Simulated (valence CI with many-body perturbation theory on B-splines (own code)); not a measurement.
The numbers below are computed, except where a source is named.
# Sensitivity of CI+MBPT for Th L

Method: valence CI with perturbative core correlation (CI+MBPT): five valence electrons over a frozen Dirac-Fock core [Kr], a basis of 6 s, 6 p, 5 d, 5 f, 1 g functions for each j, with the one-electron correlation potential Σ1 (screened to all orders), the two-electron term Σ2, the three-electron term Σ3, Breit, model QED; selected single and double excitations, second order for the rest, scaled by the run's own slope (own B-spline code, finite nucleus).

No measured spectrum was set against this ion. As an estimate, large intervals hold to a few tenths of a per cent, small ones and those within an open d or f shell to about a per cent. Only levels of the ground parity were solved; by the run's estimate the other parity begins above the list, which can be wrong where configurations are misplaced.

The reference run has the lowest level (4d3/2^4 4d5/2) J=5/2 and an ionisation energy of 2739.00 eV. Its largest variational space holds 9995 state functions.

Levels are named by their leading jj configuration (3d3/2^4 stands for four electrons in 3d with j = 3/2), which in mixed levels can hold well under half, so a name can repeat and another be missing. Letters in brackets count levels of one name in rising energy.

Changed runs:
A. correlating orbitals by l 3 3 3 3 1 → 1 6 1 0 1
B. orbitals per symmetry with explicit Σ2 and valence Breit (the others get mean screening factors) 5 → 3; scale of Σ1 1 → 0; scale of Σ2 1 → 0; three-electron term on → off
C. core polarisation of operators on → off
D. start configuration 4d5 → 5d5 (bad on purpose)

Excitation energies of the reference run in cm⁻¹, and shifts in cm⁻¹:

```
                      Level  Reference      A      B  C
(4d3/2^3 4d5/2^2) J=5/2 [a]     354941   -278  -4566  0
(4d3/2^3 4d5/2^2) J=7/2 [a]     402760   -186   -955  0
(4d3/2^3 4d5/2^2) J=3/2 [a]     409672    -21  -2198  0
   (4d3/2^3 4d5/2^2) J=11/2     412913   -256   +978  0
    (4d3/2^3 4d5/2^2) J=9/2     432819   -184  +1151  0
(4d3/2^3 4d5/2^2) J=5/2 [b]     447914    -48   +440  0
    (4d3/2^3 4d5/2^2) J=1/2     464332    +71    +59  0
(4d3/2^3 4d5/2^2) J=7/2 [b]     464694    -42  +2652  0
(4d3/2^3 4d5/2^2) J=3/2 [b]     539000   +565   +163  0
(4d3/2^2 4d5/2^3) J=5/2 [a]     752497   -334  -7018  0
(4d3/2^2 4d5/2^3) J=7/2 [a]     790254   -352  -3709  0
   (4d3/2^2 4d5/2^3) J=11/2     796355   -470  -1967  0
     Ionisation energy (eV)    2739.00  -0.10  -6.54  0
```

No effect on these energies: C.

Run D: It gave no result: the start configuration must fill the lowest shells above the core. The program said: "5d is not the lowest shell of its kind above the core".

Run times: 4 of the runs behind this took 46 to 57 s of wall time each, on one thread of Arm Neoverse V1. The hosts were shared with other jobs.
